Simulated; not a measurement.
Sn11+, 39 electrons, occupied as [Kr] 4d3.

Calculated with a radial shooting solver on a logarithmic mesh with Libxc functionals: scalar-relativistic Kohn-Sham, r2SCAN, spin-polarised, spherical densities, finite nucleus; open shells are filled with parallel spins first (spin-orbit coupling, left out, can overturn this in heavy ions); meta-GGA in the generalised Kohn-Sham scheme; Fermi nuclear charge, rms radius 4.6519 fm.

Energy parts (Ry):
part                        energy
total                 -12277.15587
kinetic                12822.89617
electron-nucleus      -29044.06248
Hartree                 4259.03648
exchange-correlation    -315.02603

Orbitals (lengths in bohr, moments of r in powers of bohr; <r^-3> diverges for s and p1/2):
[
 {"orbital": "1s up", "occ.": "1", "eigenvalue (Ry)": "-2153.123", "<1/r>": "53.08", "<r^-3>": "-", "<r>": "0.02906"},
 {"orbital": "1s down", "occ.": "1", "eigenvalue (Ry)": "-2153.124", "<1/r>": "53.08", "<r^-3>": "-", "<r>": "0.02906"},
 {"orbital": "2s up", "occ.": "1", "eigenvalue (Ry)": "-340.5214", "<1/r>": "12.13", "<r^-3>": "-", "<r>": "0.1254"},
 {"orbital": "2s down", "occ.": "1", "eigenvalue (Ry)": "-340.3959", "<1/r>": "12.13", "<r^-3>": "-", "<r>": "0.1254"},
 {"orbital": "2p up", "occ.": "3", "eigenvalue (Ry)": "-307.1960", "<1/r>": "11.65", "<r^-3>": "4697", "<r>": "0.1096"},
 {"orbital": "2p down", "occ.": "3", "eigenvalue (Ry)": "-307.1027", "<1/r>": "11.65", "<r^-3>": "4699", "<r>": "0.1096"},
 {"orbital": "3s up", "occ.": "1", "eigenvalue (Ry)": "-79.27483", "<1/r>": "4.329", "<r^-3>": "-", "<r>": "0.3377"},
 {"orbital": "3s down", "occ.": "1", "eigenvalue (Ry)": "-79.24414", "<1/r>": "4.327", "<r^-3>": "-", "<r>": "0.3377"},
 {"orbital": "3p up", "occ.": "3", "eigenvalue (Ry)": "-68.31105", "<1/r>": "4.117", "<r^-3>": "879.9", "<r>": "0.3361"},
 {"orbital": "3p down", "occ.": "3", "eigenvalue (Ry)": "-68.26593", "<1/r>": "4.116", "<r^-3>": "878.7", "<r>": "0.3360"},
 {"orbital": "3d up", "occ.": "5", "eigenvalue (Ry)": "-51.53772", "<1/r>": "3.883", "<r^-3>": "120.9", "<r>": "0.3128"},
 {"orbital": "3d down", "occ.": "5", "eigenvalue (Ry)": "-51.44259", "<1/r>": "3.881", "<r^-3>": "120.7", "<r>": "0.3127"},
 {"orbital": "4s up", "occ.": "1", "eigenvalue (Ry)": "-25.26136", "<1/r>": "1.784", "<r^-3>": "-", "<r>": "0.7791"},
 {"orbital": "4s down", "occ.": "1", "eigenvalue (Ry)": "-24.85268", "<1/r>": "1.788", "<r^-3>": "-", "<r>": "0.7784"},
 {"orbital": "4p up", "occ.": "3", "eigenvalue (Ry)": "-21.69497", "<1/r>": "1.663", "<r^-3>": "184.6", "<r>": "0.8198"},
 {"orbital": "4p down", "occ.": "3", "eigenvalue (Ry)": "-21.27891", "<1/r>": "1.666", "<r^-3>": "185.6", "<r>": "0.8194"},
 {"orbital": "4d up", "occ.": "3", "eigenvalue (Ry)": "-16.29461", "<1/r>": "1.470", "<r^-3>": "21.90", "<r>": "0.8934"},
 {"orbital": "4d down", "occ.": "0", "eigenvalue (Ry)": "-15.86735", "<1/r>": "1.473", "<r^-3>": "22.09", "<r>": "0.8927"}
]

The highest occupied level is 4d up at -221.70 eV. Summed over all electrons, <r^2> = 10.99 bohr^2, which gives a Langevin (diamagnetic) susceptibility term of -8.7 x 10^-6 cm^3/mol. The density falls to 0.001 e/bohr^3 at r = 2.07 bohr. Spin moment in Bohr magnetons: 3. For comparison, the ionisation energy in NIST's Atomic Spectra Database is 232 eV (theoretical). In exact Kohn-Sham theory the highest level is minus the ionisation energy, but local and semilocal functionals leave it too shallow, through self-interaction and a potential that decays too fast; potentials with the right tail come closer. The electron density at the nucleus is 1.965e+05 e/bohr^3 (large components only).

Cost: the run behind this took 0.16 s of wall time on one thread (processor not recorded).
